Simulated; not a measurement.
The structure below was handed to an optimiser as a first guess. [GaH3(SiH3)]−, start shape: square pyramidal cap; pre-relaxed with B3LYP (VWN5)/def2-TZVPD. The geometry shown is the pre-relaxed one.

```xyz
8

Ga     0.0000     1.3090     0.0752
H      1.3302     1.8518    -0.6628
H      0.0000     1.7194     1.6373
H     -1.3302     1.8518    -0.6628
Si     0.0000    -1.1793    -0.0678
H      0.0000    -1.9283     1.2414
H     -1.1691    -1.8122    -0.7802
H      1.1691    -1.8122    -0.7802
```
Charge -1, spin multiplicity 1.

Task: Where does a relaxation with frozen-core MP2/def2-TZVPD, restricted take it?

Result: After 4 energy evaluations the energy has fallen by 0.006 eV and the intended bonds are there, in a shape that is tetrahedral. The end point (C3v): first-order saddle, 124i cm⁻¹. The lowest imaginary mode moves mainly H7, H8, H6, H3, H2. The symmetry of the start probably held the run here.
Displaced along the imaginary mode, the structure relaxes by a further 0.040 eV and now the bonds are those of the previous point, in a shape that is tetrahedral (now against before: another conformation, H–Ga–Si–H torsions 60° against 0/120°). The end point (C3v): minimum.

Final distances Ga1–H2 1.603 Å, Ga1–H3 1.603 Å, Ga1–H4 1.603 Å, Ga1–Si5 2.453 Å; angles at Ga1 108, 108, 108, 111, 111, 111°.

Bonds are judged by distance (1.2 times the sum of covalent radii, 1.32 for bridging hydrogen, 1.5 where pieces are held stiffly; atoms across a flat four-ring of two O, N, S or halogen bridges, and doubly bridged s-block atoms, are not joined).
